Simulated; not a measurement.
A further run on Cu(CO)Br (CuCBrO).

```yaml
crystal:
  periodic: [false, false, false]
  atoms:
    - {symbol: Cu, position_ang: [-0.011256, 0.009586, -0.639135]}
    - {symbol: C, position_ang: [0.000356, 0.000991, 1.180488]}
    - {symbol: O, position_ang: [0.019591, -0.017228, 2.309532]}
    - {symbol: Br, position_ang: [-0.008691, 0.006650, -2.850895]}
basis:
  gaussian: {orbitals: "6-31G*"}
hamiltonian: {xc: {name: RPBE}, pseudopotentials: {relativity: scalar}}
output: {forces: true}
```

```sh
$ dft run in.yaml --threads 4 --pin off --events-out ev --progress --plain --max-ram 3916MiB
```

Shortened log:

```
Functional definition: RPBE
1010 factors; their error is unknown
mean field evaluation 1: about -118749.0601 eV, gradient 3.4e1 eV
mean field evaluation 2: about -118741.2767 eV, gradient 7.2e1 eV
mean field evaluation 4: about -118750.3106 eV, gradient 2.2e1 eV
mean field evaluation 8: about -118751.0914 eV, gradient 4.0e-1 eV
mean field evaluation 16: about -118751.0603 eV, gradient 1.5e-4 eV
mean field -118751.06028543 eV, -4364.0209731297 hartree, gradient 3.9e-5 eV, S^2 0.000000; 0 other end points of the search recorded, 0 dependent functions left out
reference -118751.06032096 eV, -4364.0209744356 hartree; 39, 39 occupied and 62, 62 virtual orbitals, 1010 factors
Total energy: -118751.06032096 eV, -4364.0209744356 hartree
Relativity: scalar
Atom 0 at    -0.011256     0.009586    -0.639135 Å, force     0.009121    -0.003403     1.565350 eV/Å
Atom 1 at     0.000356     0.000991     1.180488 Å, force    -0.067178     0.057220    -5.795680 eV/Å
Atom 2 at     0.019591    -0.017228     2.309532 Å, force     0.058081    -0.053260     3.731165 eV/Å
Atom 3 at    -0.008691     0.006650    -2.850895 Å, force    -0.000024    -0.000556     0.499165 eV/Å
Dipole moment:    -0.001754     0.001828     0.658827 e Å
```

It took 0.95 s on 4 threads of Arm Neoverse V2 on a shared host.

The 6-31G sets use Cartesian d functions.
